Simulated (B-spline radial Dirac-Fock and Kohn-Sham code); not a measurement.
Compton profile of U⁴⁶⁺

System: the U⁴⁶⁺ ion in the configuration [Kr] 4d10.

Level of theory: the impulse approximation on Dirac-Fock orbitals of the configuration average with a finite nucleus; an atomic code on a B-spline grid. pz is in atomic units of momentum; subshell profiles are per electron, for a selection of subshells; open shells are spread over both j values by their weights.

```csv
pz,J total,J 3d3/2,J 3d5/2,J 4d3/2,J 4d5/2
3,1.735,0.0240,0.0248,0.0512,0.0523
4,1.624,0.0240,0.0248,0.0501,0.0510
5,1.484,0.0239,0.0247,0.0475,0.0481
7,1.164,0.0237,0.0245,0.0366,0.0364
10,0.7632,0.0225,0.0231,0.0162,0.0152
15,0.4435,0.0175,0.0175,0.00322,0.00320
20,0.2858,0.0111,0.0108,0.00273,0.00284
30,0.1239,0.00323,0.00289,0.00127,0.00118
40,0.05996,0.000843,0.000701,0.000359,0.000307
60,0.01965,7.32e-05,5.29e-05,3.12e-05,2.30e-05
100,0.004633,1.90e-06,1.03e-06,< 1e-6,< 1e-6
```

Question: What is the peak value J(0), and which subshell contributes most to it?

Answer: J(0) = 1.874. The 4d5/2 subshell gives the largest part, 17 %.

Mean momentum ⟨p⟩ by subshell (a.u.): 1s1/2 111, 2s1/2 39.5, 2p1/2 51.3, 2p3/2 41.3, 3s1/2 19.8, 3p1/2 23.5, 3p3/2 20.6, 3d3/2 24.7, 3d5/2 23.8, 4s1/2 11.6, 4p1/2 13.0, 4p3/2 11.9, 4d3/2 13.5, 4d5/2 13.1.

Values without a named source are computed, but for edge energies of neutral atoms, which are taken from tables.
